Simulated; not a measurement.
All-electron atom: Ra21+ in [Kr] 4d10 4f14 5s2 5p5.

All-electron calculation, scalar-relativistic Kohn-Sham, exchange-only LDA, spin-polarised, spherical densities, point nucleus; open shells are filled with parallel spins first (spin-orbit coupling, left out, can overturn this in heavy ions). Program: a radial shooting solver on a logarithmic mesh with Libxc functionals.

Energy parts (eV):
total: -674617.98
kinetic: 781211.95
electron-nucleus: -1666012.87
Hartree: 220988.46
exchange: -10805.52

Orbitals (lengths in bohr, moments of r in powers of bohr; <r^-3> diverges for s and p1/2):
| orbital | occ. | eigenvalue (eV) | <r^2> | <r> | <1/r> | <r^-3> |
|---|---|---|---|---|---|---|
| 1s up | 1 | -104651.6 | 0.0002961 | 0.01456 | 113.7 | - |
| 1s down | 1 | -104651.3 | 0.0002961 | 0.01456 | 113.7 | - |
| 2s up | 1 | -19628.58 | 0.004450 | 0.06119 | 26.76 | - |
| 2s down | 1 | -19628.41 | 0.004450 | 0.06119 | 26.76 | - |
| 2p up | 3 | -16614.08 | 0.003896 | 0.05640 | 22.83 | 39420 |
| 2p down | 3 | -16613.85 | 0.003896 | 0.05640 | 22.83 | 39420 |
| 3s up | 1 | -5222.325 | 0.02850 | 0.1578 | 9.895 | - |
| 3s down | 1 | -5222.133 | 0.02850 | 0.1578 | 9.895 | - |
| 3p up | 3 | -4375.680 | 0.03010 | 0.1610 | 8.778 | 9411 |
| 3p down | 3 | -4375.471 | 0.03010 | 0.1610 | 8.777 | 9411 |
| 3d up | 5 | -3592.958 | 0.02496 | 0.1461 | 8.188 | 1087 |
| 3d down | 5 | -3592.758 | 0.02496 | 0.1461 | 8.188 | 1087 |
| 4s up | 1 | -1627.100 | 0.1324 | 0.3427 | 4.316 | - |
| 4s down | 1 | -1626.769 | 0.1324 | 0.3427 | 4.316 | - |
| 4p up | 3 | -1348.753 | 0.1527 | 0.3669 | 3.837 | 2440 |
| 4p down | 3 | -1348.384 | 0.1527 | 0.3668 | 3.838 | 2441 |
| 4d up | 5 | -1052.631 | 0.1666 | 0.3806 | 3.475 | 255.7 |
| 4d down | 5 | -1052.207 | 0.1664 | 0.3805 | 3.476 | 255.9 |
| 4f up | 7 | -732.5654 | 0.1677 | 0.3787 | 3.140 | 56.43 |
| 4f down | 7 | -732.0960 | 0.1673 | 0.3784 | 3.142 | 56.50 |
| 5s up | 1 | -673.1388 | 0.5314 | 0.6910 | 2.025 | - |
| 5s down | 1 | -671.3348 | 0.5309 | 0.6906 | 2.027 | - |
| 5p up | 3 | -579.6990 | 0.6343 | 0.7541 | 1.812 | 667.6 |
| 5p down | 2 | -577.7869 | 0.6342 | 0.7540 | 1.813 | 668.5 |

The highest occupied level is 5p down at -577.79 eV. Summed over all electrons, <r^2> = 9.945 bohr^2, which gives a Langevin (diamagnetic) susceptibility term of -7.88 x 10^-6 cm^3/mol. The density falls to 0.001 e/bohr^3 at r = 1.68 bohr.

Cost: the calculation behind this took 0.28 s of wall time on one thread (processor not recorded).
